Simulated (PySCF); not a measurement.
ClFZn (SMILES [F][Zn][Cl]), singlet, at a GFN2-xTB geometry (such geometries of metal compounds can be far from the true shape); PySCF with PBE0/6-31G, IEF-PCM(water).

This input is right and runs as meant.

PySCF was given this input:
```python
from pyscf import gto, scf, dft, solvent

mol = gto.M(
    atom='''
Zn    0.454175   -0.296905    0.129084
F     1.282437    0.285488   -1.263989
Cl   -1.480423    0.372809    0.441376
''',
    basis='6-31g',
    charge=0,
    spin=0,
    verbose=3,
)

mf = dft.RKS(mol)
mf.xc = 'pbe0'
mf = mf.PCM()
mf.with_solvent.method = 'IEF-PCM'
mf.with_solvent.eps = 78.3553
mf.kernel()
```

It converges to -2338.67047 Eh.

Edit:
```diff
 mf.with_solvent.method = 'IEF-PCM'
-mf.with_solvent.eps = 78.3553
+mf.with_solvent.eps = 'water'
 mf.kernel()
```

**Question.** What happens when this is run?

**Answer.** Eps was given the solvent's name. The run stops with an error: `TypeError: unsupported operand type(s) for -: 'str' and 'float'`.

Edit:
```diff
 mf.with_solvent.method = 'IEF-PCM'
-mf.with_solvent.eps = 78.3553
+mf.with_solvent.eps = 1.78
 mf.kernel()
```

**Question.** What does the program do after this edit?

**Answer.** The optical dielectric constant of water was typed for the static one. The run ends without an error, but with the wrong result: -2338.63202 Eh against -2338.67047 Eh for the correct input (24.12 kcal/mol).

Edit:
```diff
 mf.xc = 'pbe0'
-mf = mf.PCM()
-mf.with_solvent.method = 'IEF-PCM'
-mf.with_solvent.eps = 78.3553
+mf.PCM()
 mf.kernel()
```

**Question.** Predict the outcome of the edited job.

**Answer.** mf.PCM() returns a new object, which wasn't kept. The run ends without an error, but with the wrong result: -2338.61529 Eh against -2338.67047 Eh for the correct input (34.63 kcal/mol).
